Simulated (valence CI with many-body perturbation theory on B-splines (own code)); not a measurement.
# E1 transitions of Rf97+

Method: relativistic CI+MBPT: five valence electrons over a frozen Dirac-Fock core [He], a basis of 9 s, 9 p, 8 d, 6 f, 3 g, 1 h functions for each j, with the one-electron correlation potential Σ1 (screened to all orders), the two-electron term Σ2, the three-electron term Σ3, Breit, model QED; selected single and double excitations, second order for the rest (own B-spline code, finite nucleus).

The last digits are not significant, and no measured levels were compared; by estimate large intervals hold to a few tenths of a per cent, small ones and those within an open d or f shell to about a per cent. Among the levels kept, up to 1500 cm⁻¹ of a level comes from second order outside the variational space, and about a tenth of that is noise between levels of different J, which matters for small intervals.

Lines 51 to 100 of 263 in falling wavelength, among levels below 2037.4 Ry, chosen from the strongest by gf and those to the six lowest levels. Wavelengths and rates use the calculated energies. Electric multipoles are in the length gauge, E1 and E2 with the static RPA response of the core. Weak lines are less certain than strong ones. Lines between different terms over intervals too small for the method are left out, as are lines whose strength nearly cancels. The highest levels of a list are the least certain.

Levels are named by their leading jj configuration (3d3/2^4 stands for four electrons in 3d with j = 3/2), which in mixed levels can hold well under half, so a name can repeat and another be missing. Letters in brackets count levels of one name in rising energy.

| λ vac (Å) | Upper | Lower | A (s⁻¹) | S (a.u.) with core polarisation | S without |
| --- | --- | --- | --- | --- | --- |
| 5.254 | (2s^2 2p1/2 2p3/2 3p3/2) J=7/2 | (2s^2 2p1/2 2p3/2 3s) J=5/2 | 5.85e+13 | 3.35e-02 | 3.35e-02 |
| 5.253 | (2s 2p1/2^2 2p3/2 3p3/2) J=5/2 [a] | (2s 2p1/2^2 2p3/2 3s) J=3/2 [a] | 2.38e+13 | 1.02e-02 | 1.02e-02 |
| 5.250 | (2s^2 2p1/2 2p3/2 3d3/2) J=1/2 [a] | (2s^2 2p1/2 2p3/2 3p1/2) J=1/2 | 3.72e+13 | 5.31e-03 | 5.31e-03 |
| 5.249 | (2s 2p1/2^2 2p3/2 3p3/2) J=7/2 | (2s 2p1/2^2 2p3/2 3s) J=5/2 | 5.68e+13 | 3.24e-02 | 3.24e-02 |
| 5.244 | (2s^2 2p1/2 2p3/2 3p3/2) J=5/2 [a] | (2s^2 2p1/2 2p3/2 3s) J=3/2 [a] | 5.70e+13 | 2.44e-02 | 2.44e-02 |
| 5.237 | (2s^2 2p1/2 2p3/2 3d3/2) J=5/2 [b] | (2s^2 2p1/2 2p3/2 3p1/2) J=5/2 | 1.22e+13 | 5.17e-03 | 5.17e-03 |
| 5.234 | (2s^2 2p1/2 2p3/2 3p3/2) J=1/2 [a] | (2s^2 2p1/2 2p3/2 3s) J=3/2 [a] | 8.36e+12 | 1.18e-03 | 1.18e-03 |
| 5.227 | (2s 2p1/2^2 2p3/2 3p3/2) J=1/2 [a] | (2s 2p1/2^2 2p3/2 3s) J=3/2 [a] | 4.76e+13 | 6.70e-03 | 6.71e-03 |
| 5.227 | (2s^2 2p1/2 2p3/2 3p3/2) J=3/2 [a] | (2s^2 2p1/2 2p3/2 3s) J=3/2 [a] | 4.76e+12 | 1.34e-03 | 1.34e-03 |
| 5.224 | (2s^2 2p1/2 2p3/2 3d3/2) J=3/2 [b] | (2s^2 2p1/2 2p3/2 3p1/2) J=5/2 | 8.79e+12 | 2.47e-03 | 2.47e-03 |
| 5.220 | (2s^2 2p1/2 2p3/2 3d3/2) J=5/2 [b] | (2s^2 2p1/2 2p3/2 3p1/2) J=3/2 [a] | 3.82e+12 | 1.61e-03 | 1.61e-03 |
| 5.218 | (2s 2p1/2^2 2p3/2 3p3/2) J=3/2 [b] | (2s 2p1/2^2 2p3/2 3s) J=3/2 [b] | 2.60e+13 | 7.29e-03 | 7.29e-03 |
| 5.208 | (2s^2 2p1/2 2p3/2 3d3/2) J=3/2 [b] | (2s^2 2p1/2 2p3/2 3p1/2) J=3/2 [a] | 8.28e+12 | 2.31e-03 | 2.31e-03 |
| 5.208 | (2s^2 2p1/2^2 3p3/2) J=3/2 | (2s^2 2p1/2^2 3s) J=1/2 | 6.05e+13 | 1.69e-02 | 1.69e-02 |
| 5.202 | (2s 2p1/2^2 2p3/2 3p3/2) J=3/2 [a] | (2s 2p1/2^2 2p3/2 3s) J=5/2 | 1.19e+13 | 3.31e-03 | 3.31e-03 |
| 5.188 | (2s^2 2p1/2 2p3/2 3p3/2) J=3/2 [b] | (2s^2 2p1/2 2p3/2 3s) J=3/2 [b] | 1.29e+13 | 3.56e-03 | 3.56e-03 |
| 5.176 | (2s^2 2p1/2 2p3/2 3p3/2) J=5/2 [b] | (2s^2 2p1/2 2p3/2 3s) J=3/2 [b] | 3.01e+13 | 1.24e-02 | 1.24e-02 |
| 5.171 | (2s 2p1/2^2 2p3/2 3p3/2) J=3/2 [b] | (2s 2p1/2^2 2p3/2 3s) J=1/2 | 3.28e+13 | 8.94e-03 | 8.94e-03 |
| 5.170 | (2s^2 2p1/2 2p3/2 3d3/2) J=1/2 [b] | (2s^2 2p1/2 2p3/2 3p1/2) J=3/2 [a] | 1.40e+13 | 1.90e-03 | 1.90e-03 |
| 5.164 | (2s^2 2p1/2 2p3/2 3p3/2) J=3/2 [b] | (2s^2 2p1/2 2p3/2 3s) J=1/2 | 2.15e+13 | 5.86e-03 | 5.86e-03 |
| 5.159 | (2s^2 2p1/2 2p3/2 3p3/2) J=3/2 [b] | (2s^2 2p1/2 2p3/2 3s) J=5/2 | 4.95e+12 | 1.34e-03 | 1.34e-03 |
| 5.149 | (2s 2p1/2^2 2p3/2 3p3/2) J=1/2 [b] | (2s 2p1/2^2 2p3/2 3s) J=1/2 | 4.50e+13 | 6.06e-03 | 6.06e-03 |
| 5.147 | (2s^2 2p1/2 2p3/2 3p3/2) J=5/2 [b] | (2s^2 2p1/2 2p3/2 3s) J=5/2 | 3.08e+13 | 1.25e-02 | 1.25e-02 |
| 5.141 | (2s 2p1/2^2 2p3/2 3p3/2) J=5/2 [a] | (2s 2p1/2^2 2p3/2 3s) J=5/2 | 3.27e+13 | 1.32e-02 | 1.32e-02 |
| 5.130 | (2s^2 2p1/2 2p3/2 3p3/2) J=3/2 [b] | (2s^2 2p1/2 2p3/2 3s) J=3/2 [a] | 2.36e+13 | 6.30e-03 | 6.30e-03 |
| 5.085 | (2s^2 2p1/2 2p3/2 3p3/2) J=1/2 [b] | (2s^2 2p1/2 2p3/2 3s) J=3/2 [b] | 4.81e+13 | 6.24e-03 | 6.25e-03 |
| 5.061 | (2s^2 2p1/2 2p3/2 3p3/2) J=1/2 [b] | (2s^2 2p1/2 2p3/2 3s) J=1/2 | 1.77e+13 | 2.27e-03 | 2.27e-03 |
| 5.006 | (2s 2p1/2^2 2p3/2 3p3/2) J=5/2 [b] | (2s 2p1/2^2 2p3/2 3s) J=3/2 [a] | 6.68e+12 | 2.48e-03 | 2.48e-03 |
| 4.928 | (2s 2p1/2^2 2p3/2 3p3/2) J=1/2 [b] | (2s 2p1/2^2 2p3/2 3s) J=3/2 [a] | 9.65e+12 | 1.14e-03 | 1.14e-03 |
| 2.156 | (2s^2 2p1/2^2 4p1/2) J=1/2 | (2s^2 2p1/2^2 3d3/2) J=3/2 | 1.38e+14 | 1.36e-03 | 1.36e-03 |
| 2.134 | (2s^2 2p1/2^2 4s) J=1/2 | (2s^2 2p1/2^2 3p3/2) J=3/2 | 3.71e+14 | 3.56e-03 | 3.56e-03 |
| 2.007 | (2s^2 2p1/2^2 4p3/2) J=3/2 | (2s^2 2p1/2^2 3d5/2) J=5/2 | 5.44e+13 | 8.67e-04 | 8.67e-04 |
| 1.921 | (2s^2 2p1/2^2 4f5/2) J=5/2 | (2s^2 2p1/2^2 3d5/2) J=5/2 | 8.14e+13 | 1.71e-03 | 1.71e-03 |
| 1.894 | (2s^2 2p1/2^2 4f7/2) J=7/2 | (2s^2 2p1/2^2 3d5/2) J=5/2 | 1.25e+15 | 3.35e-02 | 3.35e-02 |
| 1.830 | (2s^2 2p3/2^3) J=3/2 | (2s 2p1/2^2 2p3/2^2) J=1/2 | 6.46e+11 | 7.82e-06 | 7.83e-06 |
| 1.812 | (2s^2 2p1/2^2 4d3/2) J=3/2 | (2s^2 2p1/2^2 3p3/2) J=3/2 | 1.17e+14 | 1.37e-03 | 1.37e-03 |
| 1.788 | (2s^2 2p1/2^2 4f5/2) J=5/2 | (2s^2 2p1/2^2 3d3/2) J=3/2 | 1.24e+15 | 2.10e-02 | 2.10e-02 |
| 1.783 | (2s^2 2p3/2^3) J=3/2 | (2s 2p1/2^2 2p3/2^2) J=5/2 | 7.14e+11 | 7.99e-06 | 8.00e-06 |
| 1.759 | (2s^2 2p1/2^2 4d5/2) J=5/2 | (2s^2 2p1/2^2 3p3/2) J=3/2 | 6.31e+14 | 1.02e-02 | 1.02e-02 |
| 1.559 | (2s 2p1/2 2p3/2^3) J=3/2 [a] | (2s^2 2p1/2 2p3/2^2) J=1/2 | 2.56e+12 | 1.91e-05 | 1.92e-05 |
| 1.549 | (2s 2p1/2^2 2p3/2^2) J=5/2 | (2s^2 2p1/2^2 2p3/2) J=3/2 | 1.19e+14 | 1.31e-03 | 1.31e-03 |
| 1.548 | (2s^2 2p1/2^2 4s) J=1/2 | (2s^2 2p1/2^2 3p1/2) J=1/2 | 1.34e+14 | 4.90e-04 | 4.90e-04 |
| 1.540 | (2s 2p1/2 2p3/2^3) J=3/2 [a] | (2s^2 2p1/2 2p3/2^2) J=5/2 | 1.34e+13 | 9.66e-05 | 9.67e-05 |
| 1.537 | (2s 2p1/2 2p3/2^3) J=3/2 [a] | (2s^2 2p1/2 2p3/2^2) J=3/2 | 3.59e+14 | 2.57e-03 | 2.57e-03 |
| 1.533 | (2s^2 2p1/2 2p3/2 3d5/2) J=5/2 [b] | (2s^2 2p1/2^2 3p3/2) J=3/2 | 3.14e+13 | 3.35e-04 | 3.36e-04 |
| 1.532 | (2s 2p1/2 2p3/2^3) J=5/2 | (2s^2 2p1/2 2p3/2^2) J=5/2 | 3.48e+14 | 3.71e-03 | 3.71e-03 |
| 1.529 | (2s 2p1/2 2p3/2^3) J=5/2 | (2s^2 2p1/2 2p3/2^2) J=3/2 | 2.39e+13 | 2.53e-04 | 2.53e-04 |
| 1.527 | (2p1/2^2 2p3/2^3) J=3/2 | (2s 2p1/2^2 2p3/2^2) J=3/2 | 7.40e+14 | 5.20e-03 | 5.20e-03 |
| 1.527 | (2s 2p1/2 2p3/2^3) J=3/2 [b] | (2s^2 2p1/2 2p3/2^2) J=1/2 | 2.39e+14 | 1.68e-03 | 1.68e-03 |
| 1.526 | (2s 2p1/2 2p3/2^3) J=1/2 | (2s^2 2p1/2 2p3/2^2) J=1/2 | 2.49e+14 | 8.73e-04 | 8.74e-04 |

The run behind this took 2.9 min of wall time on one thread of Arm Neoverse V1. The host was shared with other jobs, which can slow a run.
